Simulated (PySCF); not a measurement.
Molecule: `C(=C)[SiH2]CCl`, C3H7ClSi.

Molfile (atoms numbered from 1):
```
C3H7ClSi
     RDKit          3D

 12 11  0  0  0  0  0  0  0  0999 V2000
    0.7867    0.3101    2.2078 C   0  0  0  0  0  0  0  0  0  0  0  0
    2.0293    0.6733    2.5456 C   0  0  0  0  0  0  0  0  0  0  0  0
    3.3736    1.0298    1.3031 Si  0  0  0  0  0  4  0  0  0  0  0  0
    4.9028   -0.0217    1.6940 C   0  0  0  0  0  0  0  0  0  0  0  0
    5.4863    0.3842    3.3423 Cl  0  0  0  0  0  0  0  0  0  0  0  0
    0.4818    0.2029    1.1606 H   0  0  0  0  0  0  0  0  0  0  0  0
    0.0153    0.1031    2.9584 H   0  0  0  0  0  0  0  0  0  0  0  0
    2.2805    0.7614    3.6107 H   0  0  0  0  0  0  0  0  0  0  0  0
    2.8844    0.6900   -0.0713 H   0  0  0  0  0  0  0  0  0  0  0  0
    3.7953    2.4627    1.3386 H   0  0  0  0  0  0  0  0  0  0  0  0
    5.7268    0.1642    0.9897 H   0  0  0  0  0  0  0  0  0  0  0  0
    4.6716   -1.0968    1.6771 H   0  0  0  0  0  0  0  0  0  0  0  0
  1  2  2  0
  2  3  1  0
  3  4  1  0
  4  5  1  0
  1  6  1  0
  1  7  1  0
  2  8  1  0
  3  9  1  0
  3 10  1  0
  4 11  1  0
  4 12  1  0
M  END
```

Spin–spin couplings on one PBE0-D3(BJ)/def2-SVP geometry, PySCF 2.14, gas phase, non-relativistic, equivalent pairs averaged (spin–dipole term only in couplings to heteroatoms); isotopes ²⁹Si, ¹H, ¹³C; basis pcJ-1.

**Question.** How do the couplings (Hz) change with the functional? Times are CPU seconds on 1 thread of an Arm Neoverse V2, shared host.

**Answer.** 
```tsv
functional	functions	¹J(Si3,H9)	¹J(C1,H7)	¹J(C1,H6)	¹J(C2,H8)	¹J(C4,H11)	¹J(C2,Si3)	¹J(C1,C2)	core-s
LDA	213	-172.7	130.1	128.7	123.7	117.3	-50.0	48.2	15
PBE	213	-190.7	153.2	152.6	144.6	137.8	-60.6	59.6	23
KT2	213	-218.4	163.8	162.9	154.4	146.8	-55.9	48.5	27
PBE0	213	-199.5	159.0	158.0	149.5	142.4	-71.2	65.2	53
B97-2	213	-209.2	153.1	152.2	143.0	135.8	-80.7	64.8	36
BHandHLYP	213	-226.2	181.5	180.2	169.6	161.5	-88.0	79.8	40
CAM-B3LYP	213	-209.7	165.4	164.2	154.7	147.8	-74.3	66.3	55
``` Left out for a near triplet instability: HF/pcJ-1.
